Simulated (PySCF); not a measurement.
## At²⁺: excitation energy

At²⁺ [Xe] 4f14 5d10 6s2 6p3 (4S) → At²⁺ [Xe] 4f14 5d10 6s1 6p4 (4P), as a difference of total energies. Computed with PySCF 2.14 in x2c-TZVPPall with one added diffuse shell each of s, p, d, f type (12s8p7d4f, 99 functions), with scalar relativity by spin-free X2C-1e. Correlated levels: valence: [Xe] 4f14 5d10 frozen; valence and next inner shell: [Kr] 4d10 4f14 frozen. The calculations carry no spin-orbit coupling.

```
                                method  excitation energy (eV)
                                   UHF                  13.647
                                   LDA                  14.193
                                   PBE                  14.043
                                  PBE0                  13.998
                                r2SCAN                  13.967
                         MP2 (valence)                  13.477
                     SCS-MP2 (valence)                  13.441
    MP2 (valence and next inner shell)                  13.972
SCS-MP2 (valence and next inner shell)                  13.840
```

Problem. How much does correlation contribute at MP2 (valence and next inner shell)?

Solution. 13.972 − (13.647) = 0.325 eV, measured against UHF.

Spin-orbit coupling is strong in these open shells (close to jj coupling). The scalar numbers leave it out and a first-order estimate fails, so it can dominate the gap to the real levels.
